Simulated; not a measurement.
Correlation energies from several functionals, in hartree. Species: Tb4+ [Xe] 4f7; Am+ [Rn] 5f7 7s1; Si3+ [Ne] 3s1; K [Ar] 4s1. All-electron calculation, non-relativistic Kohn-Sham, exchange-only LDA, spin-polarised, spherical densities, point nucleus. Program: a radial shooting solver on a logarithmic mesh with Libxc functionals. Every spin shell is full or empty, so the densities are truly spherical. Functionals are evaluated on that one density, not self-consistently.

functional	Tb4+	Am+	Si3+	K
PW92	-6.2264	-9.9768	-0.90734	-1.4867
PZ	-6.2191	-9.9803	-0.90430	-1.4842
Wigner	-3.2327	-4.9840	-0.54678	-0.94673
Chachiyo	-6.1445	-9.8662	-0.89171	-1.4606
PBE	-3.5434	-5.9463	-0.39956	-0.72852
PBEsol	-3.9898	-6.6358	-0.47360	-0.84717
LYP	-3.2435	-5.1303	-0.45485	-0.78070
P86	-4.0005	-6.6677	-0.45186	-0.83164
PW91	-3.8234	-6.3696	-0.44470	-0.79700
AM05	-5.8377	-9.4362	-0.81870	-1.3513
OP (B88)	-3.1729	-5.0428	-0.44234	-0.75162
TPSS	-3.5445	-5.9420	-0.40102	-0.73126
revTPSS	-3.5775	-5.9871	-0.41054	-0.74869
SCAN	-3.5684	-6.0123	-0.39815	-0.72150
Tao-Mo	-3.4492	-5.8310	-0.36183	-0.67292

Time and hardware: 4 timed runs behind this took 0.09 to 0.3 s of wall time each, on one thread (processor not recorded).
